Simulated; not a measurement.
`C=C[SiH](Br)C=C`. The species carries charge 0 and has multiplicity 1.

```
atom   x (Å)   y (Å)   z (Å)
  C1  -2.221   1.445   0.121
  C2  -0.903   1.277   0.134
 Si3  -0.014  -0.265   0.654
 Br4  -1.525  -1.778   1.297
  C5   1.008  -0.971  -0.718
  C6   2.321  -1.149  -0.597
  H7  -2.897   0.656   0.437
  H8  -2.678   2.375  -0.204
  H9  -0.273   2.104  -0.195
 H10   0.879  -0.009   1.811
 H11   0.525  -1.234  -1.657
 H12   2.929  -1.547  -1.405
 H13   2.847  -0.906   0.322
```

(1) List the harmonic frequencies (cm⁻¹, unscaled) at PBE0-D4/def2-TZVP. (Best estimate.)

(2) Is this a minimum?

(3) Give the ideal-gas thermochemistry at 298.15 K and 1 bar (rigid rotor, harmonic oscillator; point group C1, symmetry number 1).

## Answers

(1) Computed: 68, 78, 135, 160, 187, 288, 350, 434, 512, 551, 677, 726, 777, 818, 1008, 1013, 1014, 1021, 1036, 1043, 1287, 1289, 1438, 1441, 1668, 1674, 2224, 3124, 3131, 3141, 3152, 3215, 3223.

(2) Yes, all 33 modes are real.

(3) Zero-point energy 250.6 kJ/mol; H(298) − E = 275.1 kJ/mol; entropy 387.5 J/(mol·K), of which translation 172.4, rotation 122.4, vibration 92.7; G(298) − E = 159.6 kJ/mol. Modes under 100 cm⁻¹ are hindered rotations or soft bends, so the harmonic entropy is rough.

Wall-clock times of runs on this molecule (13 atoms): PBE0-D4/def2-TZVP relaxation, 16 s; PBE0-D4/def2-TZVP vibrational analysis, 85 s. They ran on one NVIDIA H100 GPU, with 2 threads of AMD EPYC 7R13. The hosts and some GPUs were shared, and the program was a development build.
